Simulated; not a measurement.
The numbers below are computed, except where a source is named.
The lutetium ion Lu3+, 68 electrons, occupied as [Xe] 4f14 (the NIST ground configuration). Code: a radial shooting solver on a logarithmic mesh with Libxc functionals. Model: Dirac Kohn-Sham, exchange-only B88, spin-unpolarised, spherical densities, point nucleus.

Normalised radial functions P(r) = r R(r) (large component), r in bohr:

```
   r/bohr * 4d3/2, o 6s1/2 (the largest magnitude, 1.5, reaches the edge; | marks zero, & curves that meet)
   0.0037                             *o
 0.004974                             *o
 0.006741                             *o
 0.009063                             *o
  0.01228                             *o
  0.01651                             |&
  0.02238                             o*
  0.03009                            o| *
  0.04078                           o |   *
  0.05527                           o |      *
  0.07431                            o|          *
   0.1007                             |o             *
   0.1354                             | o            *
   0.1835                             | o      *
   0.2467                         *   o
   0.3344          *              o   |
   0.4496  *                       o  |
   0.6093     *                       | o
   0.8257               *             |     o
     1.11                       *     |    o
    1.505                           o*|
    2.023                   o         *
    2.741                 o           *
    3.686                    o        *
    4.995                         o   *
    6.716                            o*
    9.102                             &
```

4d3/2: eigenvalue -222.57 eV, 1 radial node at r = 0.229 bohr, <r> = 0.541 bohr, 90 % of the charge inside 0.814 bohr. 6s1/2 (empty): eigenvalue -23.866 eV, 5 radial nodes at r = 0.0231, 0.0921, 0.239, 0.552, 1.39 bohr, <r> = 2.90 bohr, 90 % of the charge inside 4.13 bohr.

The run behind this needed 0.16 s on one thread (processor not recorded).
